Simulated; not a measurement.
Geometry optimisation, RHF/def2-SVP.

input.yaml

```yaml
crystal:
  periodic: [false, false, false]
  atoms:
    - { symbol: Si, position_ang: [-0.896747, 0.066917, 0.166381] }
    - { symbol: H, position_ang: [1.405125, -0.243328, 1.483974] }
    - { symbol: O, position_ang: [1.917044, -0.063991, 0.681961] }
    - { symbol: C, position_ang: [2.649277, -1.193093, 0.297886] }
    - { symbol: H, position_ang: [2.007196, -2.013662, -0.026449] }
    - { symbol: H, position_ang: [3.281388, -0.907166, -0.537355] }
    - { symbol: H, position_ang: [3.28583, -1.544694, 1.10977] }
    - { symbol: Cl, position_ang: [-1.127604, 1.775755, -1.020898] }
    - { symbol: H, position_ang: [-0.58621, -0.893336, -0.95897] }
basis:
  gaussian: { orbitals: def2-SVP }
hamiltonian:
  xc: hf
relax:
  f_tol: 0.03
  max_steps: 50
```

Command:

```bash
$ dft run input.yaml --threads 1 --pin off --max-ram 2048MiB --backend cpu --events-out ev --progress --plain --runs-dir out
```

**Question.** Where does it end, and by what steps?

**Answer.** The run converged. After 29 steps the energy has fallen by 0.550 eV; H7 moved furthest, 1.76 Å. Joined: Si1–O3 (2.86 → 2.05 Å).

```json
{"step": "0", "energy less start (eV)": "0.0000", "largest force component (eV/Å)": "1.139", "accepted": "yes"}
{"step": "2", "energy less start (eV)": "-0.1685", "largest force component (eV/Å)": "2.034", "accepted": "yes"}
{"step": "4", "energy less start (eV)": "-0.3732", "largest force component (eV/Å)": "0.253", "accepted": "yes"}
{"step": "6", "energy less start (eV)": "-0.4362", "largest force component (eV/Å)": "0.264", "accepted": "yes"}
{"step": "8", "energy less start (eV)": "-0.4823", "largest force component (eV/Å)": "0.182", "accepted": "yes"}
{"step": "10", "energy less start (eV)": "-0.5077", "largest force component (eV/Å)": "0.190", "accepted": "yes"}
{"step": "12", "energy less start (eV)": "-0.5181", "largest force component (eV/Å)": "0.154", "accepted": "yes"}
{"step": "14", "energy less start (eV)": "-0.5258", "largest force component (eV/Å)": "0.188", "accepted": "yes"}
{"step": "16", "energy less start (eV)": "-0.5279", "largest force component (eV/Å)": "0.055", "accepted": "yes"}
{"step": "18", "energy less start (eV)": "-0.5344", "largest force component (eV/Å)": "0.147", "accepted": "yes"}
{"step": "20", "energy less start (eV)": "-0.5410", "largest force component (eV/Å)": "0.121", "accepted": "yes"}
{"step": "22", "energy less start (eV)": "-0.5147", "largest force component (eV/Å)": "0.784", "accepted": "no"}
{"step": "24", "energy less start (eV)": "-0.5458", "largest force component (eV/Å)": "0.242", "accepted": "no"}
{"step": "26", "energy less start (eV)": "-0.5487", "largest force component (eV/Å)": "0.037", "accepted": "yes"}
{"step": "28", "energy less start (eV)": "-0.5495", "largest force component (eV/Å)": "0.059", "accepted": "yes"}
{"step": "29", "energy less start (eV)": "-0.5501", "largest force component (eV/Å)": "0.020", "accepted": "yes"}
```

```xyz
9
Properties=species:S:1:pos:R:3
Si -0.587 0.075 0.160
H 1.248 -0.655 1.787
O 1.094 -0.848 0.871
C 2.307 -1.078 0.161
H 2.872 -1.860 0.664
H 2.030 -1.406 -0.834
H 2.885 -0.159 0.096
Cl 0.548 1.728 -0.657
H -0.462 -0.814 -1.051
```

Whether the end is a true minimum wasn't checked by a vibrational analysis.

Time of the run: 57 s on 1 thread of Arm Neoverse V2 (shared host), peak memory 0.16 GiB.
